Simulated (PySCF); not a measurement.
In(H)2(Me)(SH2) (CH7InS), SMILES S.[InH2][CH3] (of its parts, which are bonded in the computed structure), neutral, multiplicity 1. Atoms are numbered in the order given.

```xyz
10

In    -0.3725    -0.3969    -0.4498
H      0.0624    -2.0499    -0.0550
H     -2.0305     0.1432    -0.2588
C      1.0349     0.8392    -1.5970
H      0.8380     1.9188    -1.4423
H      0.9200     0.6257    -2.6794
H      2.0838     0.6158    -1.3176
S      0.4920     0.6660     2.1158
H      1.8184     0.5419     1.8285
H      0.4762     1.9612     1.6920
```

Geometry optimised at PBE-D3(BJ)/def2-SVP. The def2 effective core potentials stand for the cores of In; spin–orbit coupling is left out.

Level of theory: B3LYP/def2-TZVP (PySCF).

ESP charges are fitted to the potential on shells at 1.4 to 2.0 van der Waals radii. Atomic charges (e):

```
atom  Löwdin  Mulliken  ESP fit
----  ------  --------  -------
In1     0.06      0.52     0.73
H2         ?     -0.17    -0.28
H3         ?     -0.17    -0.28
C4         ?     -0.67    -0.76
H5      0.11      0.11     0.14
H6      0.12      0.12     0.17
H7      0.11      0.11     0.14
S8         ?     -0.23    -0.22
H9      0.06      0.18     0.18
H10     0.06      0.18     0.18
```

Problem. Complete the blanks. (An estimate is asked for; the answer gives what the named calculation found.)

Solution. 
- H2, Löwdin: -0.10
- H3, Löwdin: -0.10
- C4, Löwdin: -0.57
- S8, Löwdin: 0.23
